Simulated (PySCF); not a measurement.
## Vertical excitation energies

Compound: C5H5F3O.
SMILES with atom numbers: `[CH2:1]=[CH:2][O:3][C:4](=[CH2:5])[C:6]([F:7])([F:8])[F:9]` (hydrogens: H10, H11 on C1; H12 on C2; H13, H14 on C5)

Method used: PySCF 2.14.0, density-fitted response routines, TDDFT B3LYP/def2-SVPD, vertical, gas phase, core orbitals frozen in the response. Geometry: PBE0-D3(BJ)/def2-SVP, one conformer, isolated molecule. Torsions of this conformer, `[CH2:1]=[CH:2][O:3][C:4](=[CH2:5])[C:6]([F:7])([F:8])[F:9]`: C1–C2–O3–C4 -151°, C2–O3–C4–C5 20°, O3–C4–C6–F7 62°.

```tsv
state	E (eV)	λ (nm)	f	main configurations (H = HOMO, L = LUMO)
S1	5.62	220.7	0.222	H→L (93%)
S2	6.27	197.8	0.064	H→L+1 (68%), H-1→L (25%)
S3	6.58	188.4	0.051	H→L+2 (95%)
S4	7.21	172.0	0.017	H→L+3 (81%), H→L+4 (10%)
S5	7.27	170.6	0.026	H→L+4 (72%), H→L+3 (11%)
S6	7.37	168.2	0.133	H-1→L (54%), H→L+1 (19%), H→L+4 (13%)
```

The lowest singlet lies at 5.62 eV (221 nm, ultraviolet) and is strong; its leading configuration is HOMO→LUMO (93%). The lowest level is also the most intense of those listed (f = 0.222). Löwdin shares by element: HOMO carbon 57% or more, oxygen 23% (atoms not listed hold the other 20%); LUMO carbon 71% or more (atoms not listed hold the other 29%). The oscillator strengths of these states sum to 0.512; summed over the whole spectrum of an exact calculation they would give the number of electrons, 70 (Thomas–Reiche–Kuhn). Of the 6 states listed, 6 reach f = 0.01 and none stays under 0.0005. The listed states span 1.75 eV, and the widest gap between neighbours is 0.65 eV (S1 to S2). Only the lowest 6 singlets were computed, as vertical energies without vibronic structure.

The TDDFT B3LYP/def2-SVPD run behind this (14 atoms in its input) needed 82 s on one thread of Intel Xeon at 2.7 GHz, with a peak memory of 0.98 GiB. The host was shared with other jobs.
